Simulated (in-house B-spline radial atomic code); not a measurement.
Binding energies in Md8+

NIST's tabulated ground configuration is [Rn] 5f7; each binding energy is the energy of the ion with one electron taken from that subshell, relaxed, less that of the parent. All numbers are computed (Dirac-Hartree-Fock, average of configuration; Fermi nucleus of rms radius 5.89206 fm) with a B-spline radial code for spherical atoms, not measured. Energies include first-order Breit, QED and recoil terms.

```
subshell  X-ray name  binding energy (eV)   -ε (eV)  relaxation (eV)
      1s           K               145670  146809.2            111.5
      2s          L1              28547.9   28764.1             65.3
   2p1/2          L2              27588.2   27813.5             72.0
   2p3/2          L3              21506.4   21650.0             63.7
      3s          M1               7599.8    7668.9             36.3
   3p1/2          M2               7162.1    7232.8             38.2
   3d3/2          M4               5044.5    5094.1             37.7
   4p1/2          N2               1978.4    2003.1             16.6
   4p3/2          N3               1580.4    1598.2             14.3
   4d3/2          N4               1261.5    1278.3             14.8
   4d5/2          N5               1191.2    1206.5             14.1
      5s          O1                623.9     631.9              5.9
   5p1/2          O2                536.9     544.4              5.6
   5p3/2          O3                  433     438.1              4.5
   5d3/2          O4                302.2     306.4              4.0
   5d5/2          O5                286.2     289.9              3.7
      6s          P1                192.9     194.4              0.9
   6p1/2          P2                160.3     161.6              0.9
      5f           -                140.3     142.4              2.4
   6p3/2          P3                136.5     137.2              0.6
```

Relaxation = -ε minus the binding energy without Breit, QED and recoil terms.

Emission lines follow as differences of binding energies, with λ = 12398.42 eV·Å / E:

```
 line          holes  energy (eV)  wavelength (Å)
 K-L3     1s → 2p3/2     124163.2        0.099856
 K-L2     1s → 2p1/2     118081.4           0.105
L2-M4  2p1/2 → 3d3/2      22543.7         0.54997
L3-M1     2p3/2 → 3s      13906.6         0.89155
L2-N4  2p1/2 → 4d3/2      26326.7         0.47094
```

(1) What screening constant σ does Moseley's law, E = (3/4)·13.6057 eV·(Z - σ)², need for K-L3?

Moseley's non-relativistic formula needs a falling, then negative, screening constant for heavy elements, because relativity binds the 1s electron more strongly than the formula allows.

(2) What does it cost to remove both a 3d3/2 and a 6s electron?

Results:

(1) σ = -9.31.

(2) 5259.7 eV, which is 22.31 eV more than the two single binding energies together.

Timing: 39 timed runs behind this took 1.5 to 2.1 s of wall time each (median 1.6 s), on one thread (processor not recorded).
